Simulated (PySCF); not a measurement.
A PySCF script (with the pyscf-properties extension) for the NMR shieldings of SMILES C[SiH2][C@@H]([GeH3])[SiH2]/C=C/F, C₄H₁₃FGeSi₂, on a GFN2-xTB geometry:

```python
import basis_set_exchange as bse
import numpy as np
from pyscf import gto, dft
from pyscf.prop import nmr

atoms = """
C     2.074723    1.681019    0.380913
Si    1.450997    0.015065    1.034869
C     0.617697   -0.959722   -0.378444
Ge   -0.026532   -2.687052    0.318411
Si   -0.778960   -0.038167   -1.283618
C    -2.010120    0.545784    0.006415
C    -2.368047    1.804136    0.150363
F    -3.241921    2.209770    1.092969
H     1.254053    2.306504    0.044731
H     2.757830    1.554184   -0.453133
H     2.603471    2.221655    1.158463
H     0.487068    0.233354    2.123100
H     2.588608   -0.763078    1.555296
H     1.381509   -1.193329   -1.123517
H     1.092121   -3.506808    0.893097
H    -0.670112   -3.519614   -0.754871
H    -1.037037   -2.526378    1.410027
H    -1.477739   -0.924600   -2.229135
H    -0.240128    1.110785   -2.024549
H    -2.444455   -0.182485    0.678221
H    -2.021946    2.635920   -0.445378
"""
names = dict.fromkeys(["C", "Si", "Ge", "F", "H"], "pcSseg-1")
basis = {el: gto.basis.parse(bse.get_basis(n, elements=[el], fmt="nwchem")) for el, n in names.items()}
mol = gto.M(atom=atoms, basis=basis, charge=0, verbose=0)
mf = dft.RKS(mol, xc="PBE0")
mf.grids.level = 2
mf.grids.alignment = dft.numint.BLKSIZE   # the property module wants whole blocks of grid points
mf.conv_tol = 1e-9
mf.kernel()

calc = nmr.RKS(mf)   # GIAO
C = mf.mo_coeff
Co = C[:, mf.mo_occ > 0]
resp = mf.gen_response(singlet=True, hermi=2)
def vind(x):   # induced exchange potential for any number of trial vectors
    d = np.einsum("pi,xij,qj->xpq", C, 2 * x.reshape(-1, C.shape[1], Co.shape[1]), Co, optimize=True)
    return np.einsum("xpq,pi,qj->xij", resp(d - d.transpose(0, 2, 1)), C, Co, optimize=True).ravel()
mo1, _ = nmr.rhf.solve_mo1(calc, with_cphf=vind)
sigma = calc.kernel(mo1)
for i, s in enumerate(sigma):   # ppm
    w = np.linalg.eigvalsh((s + s.T) / 2)
    print("%2d %-2s iso %8.1f  s11 %8.1f  s22 %8.1f  s33 %8.1f" % (i, mol.atom_pure_symbol(i), w.mean(), *w))
```

Q: Give the expected output.

A: 
```
 0 C  iso    192.0  s11    186.8  s22    191.1  s33    198.1
 1 Si iso    389.5  s11    347.6  s22    384.7  s33    436.2
 2 C  iso    201.3  s11    191.7  s22    198.8  s33    213.5
 3 Ge iso   1551.6  s11   1449.9  s22   1499.4  s33   1705.7
 4 Si iso    394.5  s11    368.2  s22    381.0  s33    434.4
 5 C  iso     83.7  s11    -18.2  s22     96.9  s33    172.6
 6 C  iso     19.6  s11    -88.9  s22     71.4  s33     76.2
 7 F  iso    242.3  s11    111.0  s22    266.7  s33    349.2
 8 H  iso     31.4  s11     26.0  s22     30.9  s33     37.3
 9 H  iso     31.6  s11     27.1  s22     29.3  s33     38.4
10 H  iso     31.6  s11     26.9  s22     27.7  s33     40.3
11 H  iso     27.4  s11     24.5  s22     26.4  s33     31.4
12 H  iso     27.3  s11     22.5  s22     26.6  s33     32.8
13 H  iso     32.5  s11     26.6  s22     29.3  s33     41.5
14 H  iso     27.9  s11     20.7  s22     23.0  s33     40.1
15 H  iso     27.9  s11     20.8  s22     22.8  s33     39.9
16 H  iso     28.1  s11     21.1  s22     24.1  s33     39.0
17 H  iso     27.0  s11     23.1  s22     25.3  s33     32.6
18 H  iso     27.0  s11     23.9  s22     25.4  s33     31.9
19 H  iso     26.2  s11     23.1  s22     25.1  s33     30.4
20 H  iso     24.9  s11     21.7  s22     23.8  s33     29.2
```

These numbers come from an equivalent density-fitted implementation of the same equations, which agrees with the script to about 0.01 ppm for H and up to a few tenths of a ppm for heavy atoms, so last digits may differ.

Relativistic effects, spin–orbit coupling among them, are left out; they matter for Ge and for the light atoms bonded to it.

Size and cost of the density-fitted run: 239 basis functions, 110 s wall time on 1 thread of an Arm Neoverse N1, shared host; peak memory 1.1 GiB.
